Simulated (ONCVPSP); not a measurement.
U (Z = 92): ONCV pseudisation with PW91, fully relativistic reference atom.

ONCVPSP 4.0.1 input, shortened (lines: element, Z, core and valence counts, functional; n l f; lmax; l rc ep ncon nbas qcut; lloc lpopt rc5 dvloc0; l nproj debl; icmod fcfact rcfact), PW91, fully relativistic:

```
  U 92.00   13    5  -109134      upf
    1    0    2.00
    2    0    2.00
    2    1    6.00
    3    0    2.00
    3    1    6.00
    3    2   10.00
    4    0    2.00
    4    1    6.00
    4    2   10.00
    4    3   14.00
    5    0    2.00
    5    1    6.00
    5    2   10.00
    5    3    3.00
    6    0    2.00
    6    1    6.00
    6    2    1.00
    7    0    2.00
    3
    0    2.50    0.00    4    7    5.40
    1    2.80    0.00    4    7    4.00
    2    3.35    0.00    4    9    5.40
    3    2.05    0.00    3    7    8.80
    3    5    2.05    0.00
    0    2    3.80
    1    2    3.80
    2    2    2.10
    3    0    2.40
    3    4.25    1.45
```

Open shells are filled in proportion to 2j + 1.

All-electron outer shells of the reference configuration (PW91, scalar-relativistic, ld1.x):

```csv
shell,level (eV),outermost node (bohr),outermost maximum (bohr)
5d,-99.01,0.43,0.80
6s,-47.92,0.78,1.35
6p,-23.28,0.89,1.61
7s,-4.28,1.75,3.46
5f,-3.38,0.44,1.05
6d,-2.37,1.07,2.41
```

Q: Does this generation succeed?

A: No. ONCVPSP 4.0.1 stopped with "oncvpsp_r: lschvkbb convergence ERROR, n= 4 l= 3": the bound-state solver with the separable projectors failed.

Time and hardware: the ONCVPSP run behind this lasted 3.8 s of wall time on one thread (processor not recorded).
